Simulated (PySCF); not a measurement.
Several molecules and their computed UV-vis stick spectra, shuffled. Computed, not measured: TDDFT CAM-B3LYP/def2-SVPD, vertical, gas phase, core orbitals frozen in the response in PySCF 2.14.0, density-fitted response routines. Geometries: PBE0-D3(BJ)/def2-SVP; one conformer of each isolated species. Triplets are in the Tamm–Dancoff approximation. Atoms past krypton carry core potentials; spin–orbit coupling is left out.

A. B(NCO)3, `O=C=NB(N=C=O)N=C=O`
B. 2,3-dimethyl-2-butene, `CC(C)=C(C)C`
C. In(SMe2)H3, `[H][In]([H])([H])<-[S](C)C`

Lowest singlet levels (six at most, fewer where fewer were computed) with oscillator strengths:

1. 5.40 eV (f 0.000); 6.20 eV (f 0.000); 6.25 eV (f 0.000); 6.46 eV (f 0.564 summed over 2 states); 7.53 eV (f 0.000); 7.77 eV (f 0.000); T1 5.28 eV
2. 6.08 eV (f 0.001); 6.13 eV (f 0.001); 6.28 eV (f 0.001); 6.64 eV (f 0.177); 7.04 eV (f 0.163); 7.11 eV (f 0.136); T1 5.65 eV
3. 6.12 eV (f 0.006); 6.86 eV (f 0.604); 7.00 eV (f 0.000); 7.14 eV (f 0.000); 7.57 eV (f 0.009); 8.12 eV (f 0.000); T1 4.15 eV

Question: Which spectrum belongs to which structure?

Answer: 1 = A, 2 = C, 3 = B.
- A: S1 at 5.40 eV, HOMO→LUMO (95%); Löwdin shares by element: HOMO nitrogen 52%, oxygen 11% or more (atoms not listed hold the other 37%); LUMO nitrogen 29%, boron 25% (atoms not listed hold the other 46%); HOMO -10.33 and LUMO -1.21 eV.
- B: S1 at 6.12 eV, HOMO→LUMO (95%); Löwdin shares by element: HOMO carbon 74% or more (atoms not listed hold the other 26%); LUMO carbon 46% or more (atoms not listed hold the other 54%); HOMO -7.63 and LUMO 1.31 eV.
- C: S1 at 6.08 eV, HOMO→LUMO (87%); Löwdin shares by element: HOMO hydrogen 54% or more, indium 39%; LUMO indium 45%, sulfur 19%, hydrogen 12% or more (atoms not listed hold the other 24%); HOMO -8.79 and LUMO 0.47 eV.
B and C have S1 within 0.05 eV of each other; their strongest listed levels stand at 6.86 eV (f 0.604) and 6.64 eV (f 0.177).

Cost: 3 timed runs behind this (TDDFT CAM-B3LYP/def2-SVPD; inputs of 10 to 18 atoms) took 52 s to 2.6 min of wall time each, on one thread of Arm Neoverse N1 or Arm Neoverse V2 (where recorded). Some hosts were shared, so the times are rough.
